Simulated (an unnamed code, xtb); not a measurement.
## CH2AlSeSi: where a starting geometry ends

The starting geometry of this gas-phase doublet was built from a drawn formula by distance geometry and a force field; its bonds are those of `[AlH2][Se]C#[Si]`.

```xyz
6

C    -1.4395   -2.1998   -2.2493
Al   -1.9171    0.7130   -1.2703
Se   -2.9240   -1.0752   -2.5360
Si   -0.2057   -3.0899   -2.0163
H    -0.9876    1.7905   -1.9807
H    -2.1468    0.7684    0.3227
```

Question: Predict what becomes of its bonds when it is optimised with r2SCAN-D4/def2-SVP.

Answer: A new bond forms, giving a structure given below by its coordinates. Distances that change by over a tenth: C1–Si4 (1.54 → 1.72 Å), Al2–Si4 (4.24 → 2.80 Å). Contacts that close: C1–Al2 (3.11 → 2.12 Å).

The energy falls by 1.76 eV over 11 steps:

```tsv
step	E − E(last) (eV)
1	1.756
2	0.974
3	0.474
4	0.154
5	0.075
7	0.011
8	0.002
9	0.000
10	0.000
11	0.000
```

Final geometry (Å):

```xyz
6

C    -1.7202   -1.7075   -2.1952
Al   -1.5654    0.2037   -1.2920
Se   -3.2892   -1.0163   -2.6931
Si   -0.1720   -2.2001   -1.6222
H    -0.8386    1.3224   -2.1429
H    -2.0353    0.3047    0.2154
```

From the same start GFN2-xTB ends elsewhere, differing in Al2–Si4 (3.73 against 2.80 Å here), Se3–Si4 (2.44 against 3.50 Å here).

The end wasn't checked by frequencies. Open shells are spin-unrestricted. Run with the unnamed code, 71 s on 2 threads of Arm Neoverse V2, on a shared host.
